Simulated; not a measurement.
Results of a calculation; reference values are marked as such.
Question: U4+, 88 electrons, occupied as [Hg] 5f2 6p4 6f2 (not the ground configuration). Code: a radial shooting solver on a logarithmic mesh with Libxc functionals. Model: Dirac Kohn-Sham, XLYP, spin-unpolarised, spherical densities, point nucleus; open shells fill j = l - 1/2 first. Some entries of the table are withheld. Estimate them.

orbital,occ.,eigenvalue (hartree),<r> (bohr)
1s1/2,2,-4259.333,0.01363
2s1/2,2,-796.9516,0.05648
2p1/2,2,-768.3407,0.04575
2p3/2,4,-627.5473,0.05599
3s1/2,2,-202.5397,0.1471
3p1/2,2,-189.5818,(1)
3p3/2,4,-157.1402,(2)
3d3/2,4,-136.7063,0.1351
3d5/2,6,-130.1289,0.1405
4s1/2,2,-52.97356,0.3199
4p1/2,2,-47.14500,0.3183
4p3/2,4,-38.68600,0.3548
4d3/2,4,-29.42871,0.3516
4d5/2,6,-27.87413,0.3626
4f5/2,6,-15.71025,0.3520
4f7/2,8,-15.30524,0.3574
5s1/2,2,-13.18716,0.6670
5p1/2,2,(3),0.6940
5p3/2,4,(4),0.7725
5d3/2,4,-5.61238,0.8634
5d5/2,6,-5.31260,0.8905
6s1/2,2,-3.44881,1.422
6p1/2,2,-2.75050,1.555
6p3/2,2,-2.35755,1.732
5f5/2,2,-1.85051,(5)
5f7/2,0,-1.81206,(6)
6f5/2,2,-0.70629,(7)
6f7/2,0,-0.70087,(8)

Answer: 
(1) 3p1/2 <r> (bohr): 0.1382
(2) 3p3/2 <r> (bohr): 0.1566
(3) 5p1/2 eigenvalue (hartree): -10.92647
(4) 5p3/2 eigenvalue (hartree): -8.91904
(5) 5f5/2 <r> (bohr): 1.265
(6) 5f7/2 <r> (bohr): 1.286
(7) 6f5/2 <r> (bohr): 3.631
(8) 6f7/2 <r> (bohr): 3.663

Cost: the calculation behind this took 0.19 s (wall time) on one thread (processor not recorded).
